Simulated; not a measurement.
Consider the ligand exchange at a B–N bond: `NB1C[SiH2]1` + CH₃OH → `COB1C[SiH2]1` + NH₃.

Isolated molecules relaxed with PBE0-D4/def2-TZVP; ΔE leaves out vibrations. CCSD(T)/CBS is the MP2 limit (def2-TZVPP, def2-QZVPP) plus CCSD(T) − MP2 in def2-TZVPP, frozen cores. This one scheme is used for every species. Functionals use def2-TZVPP. B3LYP here is the variant with VWN-RPA as its local correlation; programs differ in this. One conformer a species, not always the lowest.

```
         level  ΔE (kcal/mol)  difference from CCSD(T)/CBS
        PBE-D4           -1.2                          0.6
       PBE0-D4           -0.7                          1.1
        B2PLYP           -1.6                          0.2
           PBE           -0.8                          1.0
         B3LYP           -1.2                          0.6
 HF/def2-TZVPP           -1.3                          0.5
MP2/def2-TZVPP           -1.7                          0.1
 HF/def2-QZVPP           -1.5                          0.3
MP2/def2-QZVPP           -1.7                          0.1
  HF/CBS(def2)           -1.5                          0.3
   CCSD(T)/CBS           -1.8                            0
```

Largest T1 diagnostic among the species: 0.014.

CCSD(T)/CBS has its own doubt, a few kJ/mol and more with outer-core shells, so smaller differences from it don't rank the levels.

Wall-clock times of runs on species here (4 to 12 atoms): PBE-D4/def2-TZVPP single point (4 runs), 1.1 to 3.3 s each on 2 to 4 threads; CCSD(T)/def2-QZVPP single point (2 runs), 10 to 87 s each on 2 threads. They ran on various AMD EPYC, Arm Neoverse and Intel Xeon processors (where recorded). Some hosts were shared, so the times are rough. The program was a development build.
